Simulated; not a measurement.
V XVIII, configuration [He] 2s2 2p2.

All-electron calculation, non-relativistic Kohn-Sham, PBE, spin-polarised, spherical densities, point nucleus; open shells are filled with parallel spins first. Program: a radial shooting solver on a logarithmic mesh with Libxc functionals.

Energy parts (Ry):
part                       energy
total                 -1443.05130
kinetic                1442.69868
electron-nucleus      -3023.38460
Hartree                 185.49342
exchange-correlation    -47.85881

Orbitals (lengths in bohr, moments of r in powers of bohr; r(90%) holds 90 % of the orbital's charge):
| orbital | occ. | eigenvalue (Ry) | r(90%) | <1/r> |
|---|---|---|---|---|
| 1s up | 1 | -453.7446 | 0.119 | 22.58 |
| 1s down | 1 | -453.0279 | 0.119 | 22.61 |
| 2s up | 1 | -93.71996 | 0.439 | 5.177 |
| 2s down | 1 | -92.38892 | 0.442 | 5.134 |
| 2p up | 2 | -89.13436 | 0.398 | 5.115 |
| 2p down | 0 | -87.55512 | 0.402 | 5.085 |

The highest occupied level is 2p up at -1212.7 eV. The density falls to 0.001 e/bohr^3 at r = 0.89 bohr. Virial ratio -V/T = 2.00024. For comparison, the ionisation energy in NIST's Atomic Spectra Database is 1259 eV (semi-empirical). In exact Kohn-Sham theory the highest level is minus the ionisation energy, but local and semilocal functionals leave it too shallow, through self-interaction and a potential that decays too fast; potentials with the right tail come closer. The electron density at the nucleus is 8255 e/bohr^3. Summed over all electrons, <r^2> = 0.3529 bohr^2, which gives a Langevin (diamagnetic) susceptibility term of -0.279 x 10^-6 cm^3/mol. The spin density at the nucleus is -1.375 e/bohr^3 (1s -8.653, 2s 7.278), a Fermi contact field of -72.1 T. Spin moment in Bohr magnetons: 2.

Time and hardware: the run behind this needed 0.05 s on one thread (processor not recorded).
